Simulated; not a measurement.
The mean radii <r> (bohr) of the occupied orbitals of an atom or ion are listed with their occupations. All-electron calculation, non-relativistic Kohn-Sham, exchange-only B88, spin-polarised, spherical densities, point nucleus. Program: a radial shooting solver on a logarithmic mesh with Libxc functionals.

| orbital | occ. | <r> |
|---|---|---|
| 1s | 2 | 0.01699 |
| 2s | 2 | 0.07122 |
| 2p | 6 | 0.06008 |
| 3s | 2 | 0.1779 |
| 3p | 6 | 0.1688 |
| 3d | 10 | 0.1465 |
| 4s | 2 | 0.3823 |
| 4p | 6 | 0.3825 |
| 4d | 10 | 0.3806 |
| 4f | 14 | 0.3720 |
| 5s | 2 | 0.8023 |
| 5p | 6 | 0.8411 |
| 5d | 10 | 0.9511 |
| 6s | 2 | 1.780 |
| 6p | 6 | 1.985 |

Name the element and its charge. Open shells, if any, are filled with parallel spins first.

Answer. Z = 89, actinium, charge +3: Ac3+ in [Rn]. The 1s radius gives Z: for a bare nucleus <r> = 1.5/Z, 0.01685 bohr for Z = 89, and screening makes it slightly larger (0.01699 here). The occupations add up to 86, and the charge is Z minus that.

Time and hardware: the run behind this needed 0.3 s on one thread (processor not recorded).
